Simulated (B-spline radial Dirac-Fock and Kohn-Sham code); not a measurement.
**What relativity does to the binding energies of Mt⁹⁵⁺**

System: Mt⁹⁵⁺, configuration [Ne] 3s2 3p2 (predicted ground configuration).

Both columns are ΔSCF binding energies of the configuration average from a radial B-spline solver: non-relativistic Hartree-Fock with a point nucleus, and Dirac-Fock with a finite nucleus and the Coulomb interaction alone, averaged over the two j levels with weights 2j+1.

```
shell  Hartree-Fock (eV)  Dirac-Fock (eV)  shift (eV)  shift (%)
   1s           153484.6         189250.8   +35766.26     +23.30
   2s            35314.8          46043.8   +10728.94     +30.38
   2p            34696.7          38771.9    +4075.24     +11.75
   3s            14941.6          18312.4    +3370.79     +22.56
   3p            14734.3          16254.9    +1520.56     +10.32
```

Relativity binds 1s, 2s, 2p, 3s, 3p more strongly, among those listed most of all 2s in relative terms.

Values without a named source are computed, but for edge energies of neutral atoms, which are taken from tables.
